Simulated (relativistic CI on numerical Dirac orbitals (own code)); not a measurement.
Line list: Forbidden lines, Cm XCVI

These numbers are calculated, not measured: Dirac equation for one electron, model QED (radiative potential, 1s self-energy scaled to tabulated hydrogen-like ionisation energies) (own radial code, finite nucleus).

CI space: 1s, 2s, 2p, 3s, 3p, 3d, 4s, 4p, 4d, 4f, 5s, 5p, 5d, 5f, 5g, 6s, 6p, 6d. Levels of other configurations are missing.

```tsv
λ vac (Å)	Lower	Upper	Type	A (s⁻¹)	log gf
0.0872	1s 2S_1/2 [1]	6d 2D_5/2 [30]	E2	5.68e+13	-3.41
0.0872	1s 2S_1/2 [1]	6d 2D_3/2 [28]	E2	7.26e+13	-3.48
0.0873	1s 2S_1/2 [1]	6s 2S_1/2 [27]	M1	1.78e+13	-4.39
0.0882	1s 2S_1/2 [1]	5d 2D_5/2 [22]	E2	9.32e+13	-3.19
0.0882	1s 2S_1/2 [1]	5d 2D_3/2 [19]	E2	1.20e+14	-3.25
0.0884	1s 2S_1/2 [1]	5s 2S_1/2 [18]	M1	3.06e+13	-4.14
0.0900	1s 2S_1/2 [1]	4d 2D_5/2 [15]	E2	1.63e+14	-2.93
0.0901	1s 2S_1/2 [1]	4d 2D_3/2 [12]	E2	2.13e+14	-2.98
0.0906	1s 2S_1/2 [1]	4s 2S_1/2 [11]	M1	5.84e+13	-3.84
0.0942	1s 2S_1/2 [1]	3d 2D_5/2 [9]	E2	2.84e+14	-2.64
0.0945	1s 2S_1/2 [1]	3d 2D_3/2 [7]	E2	3.81e+14	-2.69
0.0957	1s 2S_1/2 [1]	3s 2S_1/2 [6]	M1	1.28e+14	-3.45
0.1149	1s 2S_1/2 [1]	2s 2S_1/2 [3]	M1	3.11e+14	-2.91
0.3772	2p 2P°_1/2 [2]	5f 2F°_5/2 [21]	E2	2.46e+13	-2.50
0.4133	2p 2P°_1/2 [2]	4f 2F°_5/2 [14]	E2	3.47e+13	-2.27
0.4543	2p 2P°_3/2 [4]	5f 2F°_7/2 [24]	E2	2.91e+13	-2.14
0.5069	2p 2P°_3/2 [4]	4f 2F°_7/2 [16]	E2	4.30e+13	-1.88
1.3083	3d 2D_3/2 [7]	5g 2G_7/2 [23]	E2	8.08e+12	-1.78
1.3645	3d 2D_5/2 [9]	5g 2G_9/2 [25]	E2	8.65e+12	-1.62
```

Terms are leading LS components. Brackets give the number of a level in order of energy, since labels repeat. The list gives strong lines, with weight on those to low levels. Levels whose partners in the same complex of configurations lie outside the list can be far off, and so can their lines. Rates are taken at the computed energies, electric ones in the length gauge.

Cost: a run of the calculation behind this took 0.86 s of wall time on one thread (processor not recorded).
